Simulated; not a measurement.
Question: These are the eigenvalues of the occupied orbitals of an atom or ion with whole-number occupations (eV). Method: scalar-relativistic Kohn-Sham, LB94 model potential, spin-polarised, spherical densities, finite nucleus; Fermi nuclear charge, rms radius of each element as measured or else 0.836 A^(1/3) + 0.57 fm; computed with a radial shooting solver on a logarithmic mesh with Libxc functionals.

orbital  eigenvalue
1s down   -152157.5
1s up     -152157.5
2s down   -31073.55
2s up     -31073.45
2p down   -25096.32
2p up     -25096.23
3s up     -9352.998
3s down   -9352.506
3p up     -7728.743
3p down   -7727.962
3d up     -6546.272
3d down   -6545.771
4s up     -3681.397
4s down   -3677.319
4p up     -3140.984
4p down   -3137.218
4d up     -2684.270
4d down   -2680.579
4f up     -2242.818
4f down   -2239.135

Which element is it, and in what charge state? The configuration may be excited. Open shells, if any, are filled with parallel spins first.

Answer: Z = 102, nobelium, charge +44: No44+ in [Kr] 4d10 4f12. The list shows which subshells hold electrons but not how many an open one holds; the 1s level, -5591.7 hartree, gives Z - s = 105.8 by -(Z - s)^2/2, which with screening and relativity narrows Z to a few neighbours, and the depths of the outer levels then fix element, charge and occupations together.

Timing: the calculation behind this took 0.22 s of wall time on one thread (processor not recorded).
